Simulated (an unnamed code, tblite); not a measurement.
Cost and result up the ladder for (Me)3Zr-NH-SiH3 (C₃H₁₃NSiZr) (19 atoms). Charge 0, multiplicity 1. Geometry: PBE-D4/def2-SVP.

Cartesian coordinates in Å:
```
Zr 0.1172 0.3575 -0.3326
C 0.7189 -1.4255 -1.5271
C 0.9744 2.1903 -1.2682
C -2.1046 0.4903 -0.3982
N 0.7263 0.1083 1.6071
Si 0.1244 -1.2688 2.5141
H -0.1560 -2.0887 -1.7162
H 1.5114 -2.0465 -1.0560
H 1.1003 -1.0886 -2.5196
H 2.0402 2.3448 -0.9829
H 0.4128 3.1060 -0.9736
H 0.9406 2.1241 -2.3799
H -2.3915 1.3681 -1.0242
H -2.5288 -0.4170 -0.8868
H -2.6033 0.6026 0.5885
H 1.3651 0.7390 2.1097
H 1.2130 -2.2032 2.9807
H -0.6965 -0.8822 3.7193
H -0.7639 -2.0105 1.5458
```

The unnamed code on 4 threads of Intel Xeon 6975P-C on a shared host; xTB runs through tblite. Times are rough, summed over both states, and most runs start from the orbitals of an earlier one. r2SCAN0-D4/def2-TZVP serves as the yardstick here, not as an exact answer. The other state is a triplet at its own geometry.

In the def2 sets Zr takes a core potential; there is no spin–orbit coupling. The xTB rows come from tblite. Correlated methods freeze 9 core orbitals; core or outer-core shells of Zr are correlated, in sets that lack core-valence functions.

Second-order perturbation terms are unreliable where d shells bring near-degenerate states, and here MP2/def2-TZVP lies more than 0.4 eV from the median of the functionals without such a term.

Correlated methods converge slowly with the basis.

xTB has no spin-polarisation term.

```
                         level  functions  triplet − singlet (eV)  difference from r2SCAN0-D4/def2-TZVP (eV)
             PBE0-D4/def2-TZVP        279                    3.15                                       0.05
PBE-D4/def2-TZVP (with forces)        279                    2.95                                      -0.15
                      GFN1-xTB         60                    2.76                                      -0.34
          r2SCAN0-D4/def2-TZVP        279                    3.10                                       0.00
           r2SCAN-D4/def2-TZVP        279                    2.96                                      -0.14
                 MP2/def2-TZVP        279                    3.88                                       0.78
                      GFN2-xTB         47                    2.73                                      -0.37
```

Problem. Estimate how long each takes.

Solution. PBE-D4/def2-TZVP (with forces) 6.5 s; PBE0-D4/def2-TZVP 11 s; MP2/def2-TZVP 11 s; r2SCAN-D4/def2-TZVP 12 s; r2SCAN0-D4/def2-TZVP 16 s. On shared hardware such times vary by a factor of up to 3.
